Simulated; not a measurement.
Reactions of C₂H₈OSSi (`OCSC[SiH3]`).

Program: an electronic-structure code. Geometries: PBE0-D4/def2-TZVP. ΔE: electronic, gas phase. CCSD(T)/CBS adds triple-zeta CCSD(T) − MP2 to the extrapolated MP2 energy (def2 sets, frozen cores). This one scheme is used for every species. Functionals use def2-TZVPP. B3LYP here is the variant with VWN-RPA as its local correlation; programs differ in this. Triplets are unrestricted, without spin–orbit coupling. Each species was taken in one conformer, which may not be the lowest.

```json
{"reaction": "`OCSC[SiH3]` → `[CH2]` (triplet) + `OCS[SiH3]`", "B3LYP-D4 (eV)": "3.87", "HF/CBS(def2) (eV)": "2.34", "ωB97M-V (eV)": "3.98", "PBE0-D4 (eV)": "3.90"}
{"reaction": "`OCSC[SiH3]` + NH₃ → `NCSCO` + SiH₄", "B3LYP-D4 (eV)": "0.62", "HF/CBS(def2) (eV)": "0.51", "ωB97M-V (eV)": "0.67", "PBE0-D4 (eV)": "0.65"}
{"reaction": "`OCSC[SiH3]` + `CC(N)N` → `CC(N)N[SiH3]` + `CSCO`", "B3LYP-D4 (eV)": "-0.56", "HF/CBS(def2) (eV)": "-0.66", "ωB97M-V (eV)": "-0.53", "PBE0-D4 (eV)": "-0.49"}
{"reaction": "`OCSC[SiH3]` + `N=CF` → `OC/N=C\\F` + `[SiH3]CS`", "B3LYP-D4 (eV)": "0.12", "HF/CBS(def2) (eV)": "-0.01", "ωB97M-V (eV)": "0.12", "PBE0-D4 (eV)": "0.13"}
{"reaction": "`OCSC[SiH3]` + `NCF` → `FCNC[SiH3]` + `OCS`", "B3LYP-D4 (eV)": "0.51", "HF/CBS(def2) (eV)": "0.38", "ωB97M-V (eV)": "0.51", "PBE0-D4 (eV)": "0.54"}
{"reaction": "`OCSC[SiH3]` + H–F → `FCSC[SiH3]` + H₂O", "B3LYP-D4 (eV)": "0.02", "HF/CBS(def2) (eV)": "-0.04", "ωB97M-V (eV)": "0.02", "PBE0-D4 (eV)": "0.06"}
{"reaction": "`OCSC[SiH3]` + H₂ → `CSCO` + SiH₄", "B3LYP-D4 (eV)": "-0.30", "HF/CBS(def2) (eV)": "-0.60", "ωB97M-V (eV)": "-0.28", "PBE0-D4 (eV)": "-0.28"}
{"reaction": "`OCSC[SiH3]` → `CO[SiH2]SC`", "B3LYP-D4 (eV)": "-1.96", "HF/CBS(def2) (eV)": "-2.18", "ωB97M-V (eV)": "-1.93", "PBE0-D4 (eV)": "-1.87"}
{"reaction": "`OCSC[SiH3]` → `CSCO` + `[SiH2]`", "B3LYP-D4 (eV)": "2.33", "HF/CBS(def2) (eV)": "2.11", "ωB97M-V (eV)": "2.34", "PBE0-D4 (eV)": "2.50"}
```

Problem. Give the CCSD(T)/CBS values in the same order. (Estimate.)

Solution. The program gave: 3.95, 0.70, -0.51, 0.13, 0.53, 0.07, -0.26, -1.94, 2.39 eV.

Largest T1 diagnostic: 0.014, for `[SiH2]`.

Wall times of runs on species here (2 to 15 atoms): PBE0-D4/def2-TZVPP single point (21 runs), 0.05 to 12 s each on 2 to 4 threads, plus one NVIDIA H100 GPU for one of the runs; PBE0-D4/def2-TZVP vibrational analysis (18 runs), 0.15 s to 6.8 min each on 2 to 4 threads, plus one NVIDIA H100 GPU for one of the runs. They ran on various AMD EPYC, Arm Neoverse and Intel Xeon processors (where recorded). Some hosts and some GPUs were shared with other jobs. The program was a development build.
